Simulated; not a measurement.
Correlation energies from several functionals, in hartree. Species: Cd+ [Kr] 4d10 5s1; Re+ [Xe] 4f14 5d5 6s1; Cs+ [Xe]; Ge2+ [Ar] 3d10 4s2; K+ [Ar]. All-electron calculation, non-relativistic Kohn-Sham, exchange-only PBE, spin-polarised, spherical densities, point nucleus. Program: a radial shooting solver on a logarithmic mesh with Libxc functionals. Every spin shell is full or empty, so the densities are truly spherical. Functionals are evaluated on that one density, not self-consistently.

functional      Cd+      Re+      Cs+     Ge2+        K+
PW92        -4.5050  -7.6066  -5.2385  -2.7667   -1.4699
VWN5        -4.5250  -7.6389  -5.2607  -2.7797   -1.4766
PZ          -4.5024  -7.6060  -5.2392  -2.7631   -1.4674
Wigner      -2.5018  -3.8530  -2.8917  -1.6034  -0.93917
PBE         -2.5071  -4.4425  -2.9464  -1.4544  -0.72281
PBEsol      -2.8374  -4.9806  -3.3287  -1.6673  -0.83849
LYP         -2.3914  -3.9409  -2.7706  -1.4781  -0.77171
AM05        -4.1951  -7.1633  -4.8870  -2.5509   -1.3368
OP (B88)    -2.3236  -3.8537  -2.6935  -1.4258  -0.74808
TPSS        -2.5078  -4.4347  -2.9483  -1.4586  -0.72727
SCAN        -2.5038  -4.4927  -2.9359  -1.4702  -0.70890
r2SCAN      -2.5177  -4.5091  -2.9549  -1.4803  -0.71586
B95         -3.0478  -5.4990  -3.6055  -1.7605  -0.84844
Tao-Mo      -2.4209  -4.3374  -2.8487  -1.3898  -0.66856

Run times: 5 timed runs behind this took 0.19 to 0.41 s of wall time each (median 0.31 s), on one thread (processor not recorded).
